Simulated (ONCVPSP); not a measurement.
**Lr ONCV: all-electron and pseudo phase curves**

```
Element                 : Lr
Generator               : ONCVPSP 4.0.1
Type                    : optimised norm-conserving Vanderbilt (ONCV)
Functional              : PBE
Relativity              : scalar-relativistic
Frozen core             : [Xe] 4f14 5d10
Valence charge          : 25
Reference configuration : 5f13 6s2 6p6 6d1 7s2 7p1
Partial waves           : 6s+7s: rc 2.20 bohr, ncon 3, nbas 7, qcut 4.1 1/bohr, 2 projectors; 6p+7p: rc 1.95 bohr, ncon 4, nbas 9, qcut 6.7 1/bohr, 2 projectors; 6d: rc 3.45 bohr, ncon 4, nbas 9, qcut 5 1/bohr, 3 projectors, debl 0.5 Ha; 5f: rc 1.35 bohr, ncon 3, nbas 8, qcut 14.9 1/bohr, 2 projectors, debl 2 Ha
Local potential         : polynomial inside 0.95 bohr (lpopt 5, dvloc0 2 Ha)
Core correction         : Teter function, fcfact 4, rcfact 1.35
```

The phase is arctan(r·R′/R) of the radial function R(r), unwrapped; energies in Ha, scanned from -4 to 5 Ha. A pole is an energy at which the radial function vanishes at the test radius. The pseudo phase is shifted by a multiple of π to meet the all-electron one at the reference energy, and phase errors are pseudo minus all-electron; the curves can meet again beyond the range given. Levels narrower than the energy grid can be missing from the lists of poles. Where the grid stepped over a known ghost or core level, its pole and its step of π were put in at the level’s energy.

| channel | radius (bohr) | reference energy (Ha) | poles, all-electron | poles, pseudo | unbroken range about the reference energy with phases within 0.05 rad | phase error 1 Ha above the reference energy (rad) |
| --- | --- | --- | --- | --- | --- | --- |
| s | 2.24 | -0.27 | -2.79, 2.64 | -2.79, 2.35 | below 2.8 | -0.005 |
| p | 1.99 | -0.07 | -0.61 | -3.14, -0.61 | above -3.1 | +0.000 |
| d | 3.50 | -0.15 | 0.00, 1.83, 4.82 | 0.00, 1.83, 4.86 | below 3.0 | +0.000 |
| f | 1.37 | -0.72 | 0.21 | 0.21 | the whole range | -0.000 |

Note: ghosts flagged at negative energy: s at -243.0 eV, p at -85.6 eV, d at -453.6 eV; no localised positive-energy state flagged. A true bound ghost makes a file unfit for plane-wave use.

Phases in the f channel:

| E (Ha) | all-electron | pseudo |
| --- | --- | --- |
| -3.98 | 1.184 | 1.184 |
| -3.74 | 1.160 | 1.160 |
| -3.50 | 1.132 | 1.132 |
| -3.26 | 1.097 | 1.097 |
| -3.02 | 1.054 | 1.054 |
| -2.78 | 0.998 | 0.998 |
| -2.54 | 0.921 | 0.921 |
| -2.30 | 0.813 | 0.813 |
| -2.06 | 0.651 | 0.651 |
| -1.82 | 0.396 | 0.396 |
| -1.58 | 0.008 | 0.008 |
| -1.34 | -0.464 | -0.464 |
| -1.10 | -0.858 | -0.858 |
| -0.86 | -1.120 | -1.120 |
| -0.62 | -1.287 | -1.287 |
| -0.38 | -1.401 | -1.401 |
| -0.14 | -1.483 | -1.483 |
| 0.10 | -1.546 | -1.546 |
| 0.34 | -1.597 | -1.597 |
| 0.58 | -1.641 | -1.641 |
| 0.82 | -1.679 | -1.679 |
| 1.06 | -1.715 | -1.715 |
| 1.30 | -1.750 | -1.750 |
| 1.54 | -1.784 | -1.784 |
| 1.78 | -1.820 | -1.820 |
| 2.02 | -1.857 | -1.857 |
| 2.26 | -1.899 | -1.899 |
| 2.50 | -1.945 | -1.945 |
| 2.74 | -1.998 | -1.998 |
| 2.98 | -2.060 | -2.060 |
| 3.22 | -2.137 | -2.136 |
| 3.46 | -2.231 | -2.231 |
| 3.70 | -2.352 | -2.351 |
| 3.94 | -2.507 | -2.506 |
| 4.18 | -2.705 | -2.704 |
| 4.42 | -2.946 | -2.944 |
| 4.66 | -3.214 | -3.211 |
| 4.90 | -3.475 | -3.472 |

Timing: the ONCVPSP run behind this took 7.7 s of wall time on one thread (processor not recorded).
